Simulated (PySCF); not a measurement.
Highest orbital energy against ionisation energy along the halogens

Calculated with PySCF 2.14, no spin-orbit coupling. Each cell gives −ε(HOMO) / ΔSCF in eV; NIST values include spin-orbit coupling, (s) semi-empirical, (t) theoretical.

```
                                species              UHF              LDA              PBE             PBE0           r2SCAN  NIST (lowest levels)
     F⁺ (aug-cc-pV5Z, non-relativistic)  35.665 / 33.395  26.191 / 35.285  26.462 / 35.431  29.043 / 35.260  27.062 / 35.121                34.971
Cl⁺ (aug-cc-pV(5+d)Z, non-relativistic)  23.660 / 22.594  18.349 / 23.979  18.372 / 23.845  19.953 / 23.840  18.730 / 23.812                23.814
Br⁺ (aug-cc-pV5Z-PP with ECP10MDF, ECP)  21.089 / 20.231  16.559 / 21.578  16.461 / 21.310  17.872 / 21.333  16.856 / 21.414                21.591
 I⁺ (aug-cc-pV5Z-PP with ECP28MDF, ECP)  18.380 / 17.664  14.696 / 19.025  14.539 / 18.714  15.747 / 18.730  14.840 / 18.747                19.131
At⁺ (aug-cc-pV5Z-PP with ECP60MDF, ECP)  17.305 / 16.644  13.957 / 18.065  13.758 / 17.725  14.889 / 17.726  14.011 / 17.676      17.88 ± 0.02 (s)
```

**Question.** How far is −ε(HOMO) from ΔSCF on average for each method, and why?

**Answer.** UHF 1.11 eV; LDA -5.64 eV; PBE -5.49 eV; PBE0 -3.88 eV; r2SCAN -5.05 eV. Hartree-Fock orbital energies lack relaxation and so exceed the ΔSCF value; semilocal functionals have convex E(N) from self-interaction, so their HOMO lies far too high; exact exchange moves hybrids part of the way back.

Cost: 5 of the runs behind this (PySCF) took 1.7 to 6.7 s of wall time each (median 3 s), on 2 threads of Arm Neoverse V2. The hosts were shared, so the times are rough. Work shared with other runs, such as the integrals, isn't counted.
